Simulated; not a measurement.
Values are calculated unless marked as measured or tabulated.
All-electron atom: Rg in [Rn] 5f14 6d10 7p1 (a chosen configuration; the ground configuration is not known). Code: a radial shooting solver on a logarithmic mesh with Libxc functionals. Model: scalar-relativistic Kohn-Sham, LDA (Slater exchange, Perdew-Wang correlation), spin-unpolarised, spherical densities, finite nucleus; Fermi nuclear charge, rms radius 6.05 fm (estimated from 0.836 A^(1/3) + 0.57 fm).

Normalised radial functions P(r) = r R(r), r in bohr:

r	6s
0.0008759	0.1372
0.001216	0.1580
0.001688	0.1772
0.002362	0.1916
0.003279	0.1948
0.004552	0.1791
0.006319	0.1352
0.008842	0.0525
0.01227	-0.0635
0.01704	-0.1910
0.02384	-0.2730
0.0331	-0.2202
0.04595	0.0097
0.0643	0.3088
0.08926	0.3444
0.1239	-0.0736
0.172	-0.5094
0.2407	-0.1682
0.3341	0.6222
0.4638	0.4676
0.6491	-0.7058
0.901	-1.2669
1.251	-0.8246
1.75	-0.2547
2.43	-0.0386
3.373	-0.0024
4.682	0.0000
6.552	0.0000
9.096	0.0000
12.63	0.0000

6s: eigenvalue -128.86 eV, 5 radial nodes at r = 0.0104, 0.0455, 0.119, 0.258, 0.536 bohr, <r> = 0.950 bohr, 90 % of the charge inside 1.34 bohr.

Time and hardware: the calculation behind this took 0.22 s on one thread (processor not recorded).
